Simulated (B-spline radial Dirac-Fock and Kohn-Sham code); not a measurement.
**Compton profile of At⁹⁺**

System: At⁹⁺, 1s2 2s2 2p6 3s2 3p6 3d10 4s2 4p6 4d10 4f14 5s2 5p6 5d8.

Input file task.json (cfg lists n, l and occupation; rrms is the nuclear radius in fm):

```json
{"items": [{
  "Z": 85,
  "q": 9,
  "cfg": [[1, 0, 2], [2, 0, 2], [2, 1, 6], [3, 0, 2], [3, 1, 6], [3, 2, 10], [4, 0, 2], [4, 1, 6], [4, 2, 10], [4, 3, 14], [5, 0, 2], [5, 1, 6], [5, 2, 8]],
  "A": 210,
  "rrms": 5.5391,
  "do": ["scatter"],
  "s": [0.0, 0.05, 0.1, 0.15, 0.2, 0.25, 0.3, 0.35, 0.4, 0.45, 0.5, 0.6, 0.7, 0.8, 0.9, 1.0, 1.1, 1.2, 1.4, 1.6, 1.8, 2.0, 2.5, 3.0, 3.5, 4.0, 5.0, 6.0],
  "pz": [0, 0.1, 0.2, 0.3, 0.4, 0.5, 0.6, 0.8, 1.0, 1.2, 1.4, 1.6, 1.8, 2.0, 2.5, 3.0, 4.0, 5.0, 7.0, 10.0, 15.0, 20.0, 30.0, 40.0, 60.0, 100.0],
  "hv_scatter": [1000, 2000, 10000, 17479.3, 50000, 100000, 200000, 1000000]
}]}
```

Command: `python xray_run.py task.json out`

Method: the impulse approximation on Dirac-Fock orbitals of the configuration average with a finite nucleus. Computed with a radial atomic solver. pz is in atomic units of momentum; subshell profiles are per electron, for a selection of subshells; open shells are spread over both j values by their weights.

| pz | J total | J 3d5/2 | J 4s1/2 | J 4d3/2 | J 5d5/2 |
| --- | --- | --- | --- | --- | --- |
| 1.2 | 5.761 | 0.0278 | 0.115 | 0.0674 | 0.170 |
| 1.4 | 5.567 | 0.0278 | 0.110 | 0.0674 | 0.164 |
| 1.6 | 5.338 | 0.0278 | 0.104 | 0.0673 | 0.156 |
| 1.8 | 5.081 | 0.0278 | 0.0976 | 0.0673 | 0.145 |
| 2 | 4.806 | 0.0278 | 0.0910 | 0.0672 | 0.131 |
| 2.5 | 4.119 | 0.0278 | 0.0742 | 0.0666 | 0.0925 |
| 3 | 3.540 | 0.0278 | 0.0582 | 0.0654 | 0.0566 |
| 4 | 2.819 | 0.0277 | 0.0331 | 0.0603 | 0.0162 |
| 5 | 2.395 | 0.0276 | 0.0194 | 0.0515 | 0.00662 |
| 7 | 1.680 | 0.0271 | 0.0134 | 0.0292 | 0.00555 |
| 10 | 0.9620 | 0.0246 | 0.0107 | 0.00786 | 0.00192 |
| 15 | 0.4747 | 0.0167 | 0.00224 | 0.00241 | 0.000376 |
| 20 | 0.2684 | 0.00906 | 0.00130 | 0.00213 | 0.000337 |
| 30 | 0.1057 | 0.00201 | 0.000608 | 0.000675 | 0.000105 |
| 40 | 0.04997 | 0.000432 | 0.000116 | 0.000161 | 2.34e-05 |
| 60 | 0.01617 | 2.84e-05 | 4.03e-05 | 1.20e-05 | 1.51e-06 |
| 100 | 0.003601 | < 1e-6 | 1.82e-05 | < 1e-6 | < 1e-6 |

Q: What is the peak value J(0), and which subshell contributes most to it?

A: J(0) = 6.229. The 5d5/2 subshell gives the largest part, 13 %.

Mean momentum ⟨p⟩ by subshell (a.u.): 1s1/2 96.3, 2s1/2 34.3, 2p1/2 44.8, 2p3/2 37.7, 3s1/2 17.2, 3p1/2 20.5, 3p3/2 18.3, 3d3/2 22.1, 3d5/2 21.4, 4s1/2 9.05, 4p1/2 10.2, 4p3/2 9.29, 4d3/2 10.4, 4d5/2 10.1, 4f5/2 10.8, 4f7/2 10.6, 5s1/2 4.23, 5p1/2 4.55, 5p3/2 4.17, 5d3/2 4.20, 5d5/2 4.08.
